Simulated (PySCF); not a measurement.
All of these have the formula C2H8FNSi. Method: TDDFT PBE0/def2-SVPD, vertical, gas phase, core orbitals frozen in the response (PySCF 2.14.0, density-fitted response routines). Geometries: GFN2-xTB; one conformer of each isolated species. Triplets are in the Tamm–Dancoff approximation.

A. `C[C@H](F)[SiH2]N`
B. `C[Si](C)(N)F`
C. `CCN[SiH2]F`
D. `NCC[SiH2]F`

Lowest singlet levels (six at most, fewer where fewer were computed) with oscillator strengths:

1. 6.36 eV (f 0.019); 7.11 eV (f 0.009); 7.27 eV (f 0.022); 7.57 eV (f 0.023); 7.79 eV (f 0.016); 7.91 eV (f 0.009); T1 5.98 eV
2. 6.08 eV (f 0.028); 6.29 eV (f 0.015); 7.32 eV (f 0.021); 7.49 eV (f 0.004); 7.60 eV (f 0.030); 7.90 eV (f 0.007); T1 5.75 eV
3. 6.56 eV (f 0.070); 7.55 eV (f 0.003); 7.62 eV (f 0.011); 8.07 eV (f 0.025); 8.19 eV (f 0.024); 8.39 eV (f 0.018); T1 6.22 eV
4. 6.00 eV (f 0.004); 6.29 eV (f 0.018); 7.20 eV (f 0.009); 7.33 eV (f 0.002); 7.45 eV (f 0.036); 7.47 eV (f 0.006); T1 5.84 eV

Question: Match each spectrum to its molecule.

Answer: 1 = A, 2 = C, 3 = B, 4 = D.
- A: S1 at 6.36 eV, HOMO→LUMO (98%); Löwdin shares by element: HOMO nitrogen 59%, hydrogen 15% or more, silicon 14%; LUMO silicon 31%, hydrogen 21% or more, nitrogen 13% (atoms not listed hold the other 35%); HOMO -7.51 and LUMO 0.28 eV.
- B: S1 at 6.56 eV, HOMO→LUMO (94%); Löwdin shares by element: HOMO nitrogen 57%, carbon 11% or more, silicon 10%, hydrogen 6% or more (atoms not listed hold the other 16%); LUMO silicon 27%, carbon 20%, hydrogen 10% or more (atoms not listed hold the other 43%); HOMO -7.45 and LUMO 0.36 eV.
- C: S1 at 6.08 eV, HOMO→LUMO (98%); Löwdin shares by element: HOMO nitrogen 56%, carbon 17%, silicon 10% (atoms not listed hold the other 16%); LUMO silicon 37%, hydrogen 23% or more, fluorine 9% (atoms not listed hold the other 31%); HOMO -7.10 and LUMO 0.33 eV.
- D: S1 at 6.00 eV, HOMO→LUMO (88%), HOMO→LUMO+1 (9%); Löwdin shares by element: HOMO nitrogen 63%, carbon 19%, hydrogen 6% or more; LUMO silicon 41%, hydrogen 27% or more, fluorine 10% (atoms not listed hold the other 22%); HOMO -6.97 and LUMO 0.12 eV.
C and D have S1 within 0.09 eV of each other; their strongest listed levels stand at 7.60 eV (f 0.030) and 7.45 eV (f 0.036).

Cost: 4 timed runs behind this (TDDFT PBE0/def2-SVPD; inputs of 13 atoms) took 18 to 35 s of wall time each, on one thread of Arm Neoverse N1 or Arm Neoverse V2. The hosts were shared with other jobs.
